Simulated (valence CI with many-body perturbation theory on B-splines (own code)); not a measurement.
The numbers below are computed, except where a source is named.
## Bh XXXVI: magnetic and hyperfine properties of the levels

Level of theory: configuration interaction combined with many-body perturbation theory (CI+MBPT): four valence electrons over a frozen Dirac-Fock core [Xe] 4f14, a basis of 9 s, 9 p, 10 d, 8 f, 5 g, 3 h, 1 i functions for each j, with the one-electron correlation potential Σ1, the two-electron term Σ2, the three-electron term Σ3, Breit, model QED; selected CI, second order for the rest (own B-spline code, finite nucleus).

The last digits are not significant, and no measured levels were compared; by estimate large intervals hold to a few tenths of a per cent, small ones and those within an open d or f shell to about a per cent. The list stops below the first excitations out of the core. Only levels of the ground parity were solved; by the run's estimate the other parity begins above the list, which can be wrong where configurations are misplaced.

A/g_I is the dipole constant over the nuclear g factor μ/I (μ in nuclear magnetons, uniformly magnetised nucleus), B/Q the quadrupole constant per barn. Both hold the static response of the core; the bare values leave it out. Large factors of s and p1/2 electrons are usually good to 5 to 10 %; those of open d and f shells near neutrality can be off by tens of per cent, and small factors of p3/2, d and f electrons come from cancelling terms and can be off by a factor of two or in sign, in half-filled shells by more. B is blank for J = 1/2, where it vanishes, and for nearly pure S terms. Energies count from the lowest level. Levels with J = 0 are left out.

Levels are named by their leading jj configuration (3d3/2^4 stands for four electrons in 3d with j = 3/2), which in mixed levels can hold well under half, so a name can repeat and another be missing. Letters in brackets count levels of one name in rising energy.

| Level | E (cm⁻¹) | g | A/g_I (MHz) | A/g_I bare | B/Q (MHz/b) | B/Q bare |
| --- | --- | --- | --- | --- | --- | --- |
| (5d3/2^3 5d5/2) J=1 | 218390 | 1.498 | -7690 | -3460 | 5190 | 4560 |
| (5d3/2^3 5d5/2) J=4 | 249790 | 1.059 | 16200 | 17700 | -1350 | -2230 |
| (5d3/2^3 5d5/2) J=2 | 255970 | 1.185 | 9530 | 11900 | 22500 | 20600 |
| (5d3/2^3 5d5/2) J=3 | 263190 | 1.103 | 14100 | 16000 | 17400 | 15600 |
| (5d3/2^2 5d5/2^2) J=2 [a] | 457810 | 1.331 | -247 | 2540 | 10800 | 9920 |
| (5d3/2^2 5d5/2^2) J=4 [a] | 467740 | 1.141 | 11900 | 13900 | -10100 | -9900 |
| (5d3/2^2 5d5/2^2) J=3 [a] | 470160 | 1.196 | 8320 | 10600 | 3260 | 2890 |
| (5d3/2^2 5d5/2^2) J=5 | 481540 | 1.087 | 14200 | 15800 | 15700 | 14000 |
| (5d3/2^2 5d5/2^2) J=6 | 490930 | 1.071 | 15400 | 17000 | 20100 | 18000 |
| (5d3/2^2 5d5/2^2) J=1 | 491370 | 1.045 | 17900 | 19500 | 3610 | 3160 |
| (5d3/2^2 5d5/2^2) J=3 [b] | 498400 | 1.053 | 17000 | 18600 | 3280 | 2970 |
| (5d3/2^2 5d5/2^2) J=4 [b] | 502660 | 1.036 | 17000 | 18200 | -2950 | -2350 |
| (5d3/2^2 5d5/2^2) J=2 [b] | 504880 | 1.072 | 15300 | 16800 | 10500 | 9550 |
| (5d3/2^2 5d5/2^2) J=2 [c] | 534650 | 0.970 | 21500 | 22600 | -4030 | -3900 |
| (5d3/2^2 5d5/2^2) J=4 [c] | 545880 | 1.177 | 9840 | 12100 | 30800 | 28100 |
| (5d3/2^2 5d5/2^2) J=2 [d] | 575660 | 1.092 | 14900 | 16700 | -13500 | -12100 |
| (5d3/2 5d5/2^3) J=4 [a] | 708310 | 1.183 | 8790 | 10900 | -20900 | -19400 |
| (5d3/2 5d5/2^3) J=3 [a] | 710150 | 1.229 | 5350 | 7530 | 3780 | 3850 |
| (5d3/2 5d5/2^3) J=1 [a] | 721890 | 1.052 | 13800 | 14500 | 6580 | 5660 |
| (5d3/2 5d5/2^3) J=5 | 727940 | 1.140 | 11600 | 13600 | -13100 | -12100 |
| (5d3/2 5d5/2^3) J=6 | 730770 | 1.089 | 14000 | 15600 | 26400 | 24600 |
| (5d3/2 5d5/2^3) J=2 [a] | 744640 | 1.059 | 16500 | 18000 | 14200 | 12500 |
| (5d3/2 5d5/2^3) J=3 [b] | 750000 | 1.089 | 14200 | 15800 | 4910 | 5130 |
| (5d3/2 5d5/2^3) J=1 [b] | 781770 | 1.393 | -1190 | 2670 | -13200 | -11800 |
| (5d3/2 5d5/2^3) J=3 [c] | 783600 | 1.060 | 15800 | 17200 | 25100 | 22500 |
| (5d3/2 5d5/2^3) J=4 [b] | 786440 | 1.055 | 16000 | 17400 | 25500 | 23700 |
| (5d3/2 5d5/2^3) J=2 [b] | 792510 | 1.122 | 12600 | 14500 | -34000 | -30900 |

Run time: the run behind this took 2 min of wall time on one thread of Arm Neoverse V2. The host was shared with other jobs.
